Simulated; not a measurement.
# Relative stability

Two relaxed structures of C₂H₄BCl, closed shell (PBE0-D4/def2-TZVP; forces vanish, vibrations not checked).

A:

```
atom    x (Å)    y (Å)    z (Å)
  C1  -0.9081  -0.2845  -0.6383
  C2   0.1783  -0.4962   0.1121
  B3   0.9285   0.7202   0.6514
 Cl4  -1.8707  -1.5203  -1.3260
  H5  -1.2711   0.7096  -0.8742
  H6   0.5226   1.8158   0.3877
  H7   1.9069   0.6003   1.3274
  H8   0.4792  -1.5223   0.3044
```

B:

C1  (0.599, 0.840, 0.244)
C2  (-0.047, -0.516, 0.244)
B3  (-0.994, -1.031, -0.617)
Cl4  (-2.149, -1.691, -1.648)
H5  (0.233, 1.467, -0.571)
H6  (0.404, 1.371, 1.181)
H7  (1.685, 0.762, 0.136)
H8  (0.269, -1.202, 1.032)
(Å)

Program: an electronic-structure code. Basis: def2-TZVPP. Cores are frozen in the correlated methods. B3LYP uses VWN-RPA correlation.

Problem. Which structure is lower at CCSD(T), and by how much? (To be estimated.)

Solution. The calculation gives: B, by 0.470 eV (electronic energy, against the other). By their contacts, A is C₂H₄BCl ([BH2][CH][CH][Cl]) and B is C₂H₄BCl ([CH3][CH][B][Cl]).

All methods give the same order:

| method | E(B) − E(A) (eV) |
| --- | --- |
| PBE-D4 | -0.510 |
| r2SCAN-D4 | -0.509 |
| PBE0-D4 | -0.525 |
| B3LYP-D4 | -0.442 |
| wB97M-V | -0.507 |
| HF | -0.320 |
| MP2 | -0.497 |
| CCSD | -0.478 |
| CCSD(T) | -0.470 |

No T1 diagnostic of these runs exceeds 0.012.

Labels in which every atom is bracketed show which atoms are joined, not bond orders.

For scale, one of the runs: CCSD(T)/def2-TZVPP, 191 basis functions, launched by `dft run in.yaml --threads 2 --pin off --events-out ev --progress --plain --max-ram 4352MiB`. Hardware: 2 CPU threads of an Arm Neoverse V1, shared host. Wall time 52 s; peak host memory 2.1 GiB.
